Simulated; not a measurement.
Input (PBE0/def2-TZVP):

Input:
```yaml
crystal:
  periodic: [false, false, false]
  atoms:
    - {symbol: Fe, position_ang: [-0.00000000, -0.00000000, -0.05817560]}
    - {symbol: H, position_ang: [0.00000000, 0.00000000, 1.51256555]}
basis:
  gaussian:
    orbitals: def2-TZVP
hamiltonian:
  xc: {name: PBE0}
magnetization: {spin_polarized: true, initial_magnetization: 3}
relax: {f_tol: 0.003, max_steps: 100}
```

Output:

```
Functional definition: PBE0
integrals: 0.01 GiB planned
515 factors; integrals over basis functions are off by at most 4.4e-4 eV
mean field: 0.16 GiB planned
mean field evaluation 1: about -34386.9121 eV, gradient 5.9e1 eV
mean field evaluation 2: about -34220.5611 eV, gradient 2.3e2 eV
mean field evaluation 4: about -34395.0830 eV, gradient 8.5e0 eV
mean field evaluation 8: about -34395.2920 eV, gradient 3.4e-1 eV
mean field evaluation 16: about -34395.2927 eV, gradient 7.0e-5 eV
mean field evaluation 32: about -34395.4512 eV, gradient 1.5e0 eV
mean field evaluation 64: about -34395.4404 eV, gradient 8.3e-1 eV
mean field -34395.67767999 eV, -1264.0178405119 hartree, gradient 2.4e-6 eV, S^2 3.901996; 8 other end points of the search recorded, 0 dependent functions left out
the calculation of the forces begins
reference -34395.67770607 eV, -1264.0178414703 hartree; 15, 12 occupied and 36, 39 virtual orbitals, 515 factors
relax step   1: F+E_penalty+E_count = -34395.67767999 eV  Δ(F+E_penalty+E_count) = +0.000e0 eV  max|allowed force component| = 9.039e-3 eV/Å  Δτ_max = 0.0000 Å  (411 SCF iters, accepted)
these checks for a lower state are left out or cut short: starts, cluster_reference, orbital_swaps, neighbouring_geometries, increment
integrals: 0.01 GiB planned
515 factors; integrals over basis functions are off by at most 4.4e-4 eV
mean field: 0.16 GiB planned
mean field evaluation 96: about -34395.6777 eV, gradient 9.5e-3 eV
mean field -34395.67768319 eV, -1264.0178406296 hartree, gradient 6.9e-6 eV, S^2 3.902176; 0 other end points of the search recorded, 0 dependent functions left out
the calculation of the forces begins
reference -34395.67770927 eV, -1264.0178415879 hartree; 15, 12 occupied and 36, 39 virtual orbitals, 515 factors
relax step   2: F+E_penalty+E_count = -34395.67768319 eV  Δ(F+E_penalty+E_count) = -3.201e-6 eV  max|allowed force component| = 2.951e-3 eV/Å  Δτ_max = 0.0003 Å  (54 SCF iters, accepted)
integrals: 0.01 GiB planned
515 factors; integrals over basis functions are off by at most 4.4e-4 eV
mean field: 0.16 GiB planned
mean field evaluation 128: about -34395.3403 eV, gradient 6.8e-1 eV
mean field evaluation 160: about -34395.6322 eV, gradient 3.5e0 eV
mean field -34395.67768319 eV, -1264.0178406296 hartree, gradient 6.9e-6 eV, S^2 3.902176; 7 other end points of the search recorded, 0 dependent functions left out
the calculation of the forces begins
reference -34395.67770927 eV, -1264.0178415879 hartree; 15, 12 occupied and 36, 39 virtual orbitals, 515 factors
Total energy: -34395.67770927 eV, -1264.0178415879 hartree
Atom 0 at     0.000000     0.000000    -0.058443 Å, force     0.000000     0.000000    -0.002951 eV/Å
Atom 1 at    -0.000000    -0.000000     1.512833 Å, force     0.000000    -0.000000     0.002951 eV/Å
Dipole moment:     0.000000     0.000000    -0.591839 e Å
```

The spin state was set by rule; other spins were not relaxed.

The determinant is spin-contaminated: <S^2> is 3.90 against 3.75 for a pure state.
